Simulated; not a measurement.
```yaml
crystal:
  periodic: [false, false, false]
  atoms:
    - {symbol: C, position_ang: [1.743559, -0.261028, -1.004084]}
    - {symbol: C, position_ang: [1.743559, -0.261028, -1.054084]}
    - {symbol: In, position_ang: [-0.009037, -0.001840, 0.058730]}
    - {symbol: C, position_ang: [-0.053935, -0.262713, 2.173870]}
    - {symbol: C, position_ang: [-1.701407, 0.523192, -1.052280]}
    - {symbol: C, position_ang: [-2.700277, 0.827377, -1.662859]}
    - {symbol: H, position_ang: [3.678922, -0.554401, -2.215465]}
    - {symbol: H, position_ang: [0.108151, -1.315505, 2.411947]}
    - {symbol: H, position_ang: [-1.012994, 0.052473, 2.582071]}
    - {symbol: H, position_ang: [0.748103, 0.315146, 2.634672]}
    - {symbol: H, position_ang: [-3.575704, 1.095344, -2.209834]}
basis:
  gaussian: {orbitals: def2-TZVP}
hamiltonian: {xc: {name: r2SCAN50}, dispersion: d3bjatm}
```

```sh
$ dft run in.yaml --threads 4 --pin off --events-out ev --progress --plain --max-ram 10444MiB
```

It prints (some lines left out):

```
Functional definition: r2SCAN50
1832 factors; their error is unknown
mean field evaluation 1: about -2669.5934 eV, gradient 1.4e2 eV
mean field evaluation 2: about -2688.2735 eV, gradient 5.3e1 eV
mean field evaluation 4: about -2694.6929 eV, gradient 4.6e0 eV
mean field evaluation 8: about -2694.6916 eV, gradient 4.6e-1 eV
mean field evaluation 16: about -2694.6507 eV, gradient 5.0e-2 eV
a density is far from that of the atoms, so the factors are made again for it
1930 factors; integrals over basis functions are off by at most 1.2e-3 eV
mean field -2694.65122279 eV, -99.0266059375 hartree, gradient 7.7e-5 eV, S^2 0.000000; 0 other end points of the search recorded, 1 dependent functions left out
reference -2694.65123540 eV, -99.0266064009 hartree; 28, 28 occupied and 206, 206 virtual orbitals, 1930 factors
Total energy: -2694.75016719 eV, -99.0302420769 hartree
```

Task: What is wrong with this run?

Result: One atom was put on top of another. The run converged. The result belongs to that input, not to the molecule as meant.
